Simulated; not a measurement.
Reactions of `[CH3][Al]([NH2])[SH]`.

Computed with an electronic-structure code on PBE0-D4/def2-TZVP structures; ΔE is electronic, products minus reactants. CBS: MP2 limit from def2 TZ/QZ plus the TZ coupled-cluster correction, frozen cores. This one scheme is used for every species. DFT in def2-TZVPP. Open shells (•) are unrestricted, without spin–orbit coupling. def2 core potentials past Kr. For Br, In outer-core shells are correlated without core-valence functions, which leaves a few kJ/mol of doubt a bond. Scalar relativity is left out up to krypton. One conformer a species, not always the lowest.

| reaction | PBE0-D4 (kJ/mol) | CCSD(T)/CBS(def2) (kJ/mol) |
| --- | --- | --- |
| `[CH3][Al]([NH2])[SH]` + HBr → `[CH3][Al]([NH2])[Br]` + H₂S | -55 | -58 |
| `[CH3][Al]([NH2])[SH]` + NH₃ → `[CH3][Al]([NH2])[NH2]` + H₂S | 37 | 31 |
| `[CH3][Al]([NH2])[SH]` + `[NH2][Zn][CH2]F` → `[NH2][Al]([SH])[CH2]F` + `[CH3][Zn][NH2]` | 3 | 2 |
| `[CH3][Al]([NH2])[SH]` + `[CH3][Al]([OH])[SiH2]O` → `[NH2][Al]([OH])[SH]` + `C[SiH2][Al]([CH3])[OH]` | -52 | -53 |
| `[CH3][Al]([NH2])[SH]` + `C=O` → `[CH3][Al]([NH2])[CH]=O` + H₂S | 132 | 132 |
| `[CH3][Al]([NH2])[SH]` + `[NH2][In]([Cl])[O][SiH3]` → `[CH3][Al]([NH2])[NH2]` + `[SiH3][O][In]([SH])[Cl]` | -48 | -48 |
| `[CH3][Al]([NH2])[SH]` → `C[NH][AlH][SH]` | 87 | 90 |
| `[CH3][Al]([NH2])[SH]` + H₂O → `[CH3][Al]([OH])[SH]` + NH₃ | -47 | -47 |
| `[CH3][Al]([NH2])[SH]` + H–F → `[CH3][Al]([F])[SH]` + NH₃ | -94 | -96 |
| `[CH3][Al]([NH2])[SH]` → `[CH3][Al][NH2]`• + `[SH]`• | 406 | 421 |

Largest T1 diagnostic: 0.015, for `C=O`.

Wall times of runs on species here (2 to 14 atoms): PBE0-D4/def2-TZVPP single point (23 runs), 0.15 to 7.5 s each; PBE0-D4/def2-TZVP vibrational analysis (19 runs), 0.8 s to 5.3 min each. They ran on 2 to 4 threads of various AMD EPYC, Arm Neoverse and Intel Xeon processors (where recorded). Some hosts were shared with other jobs. The program was a development build.
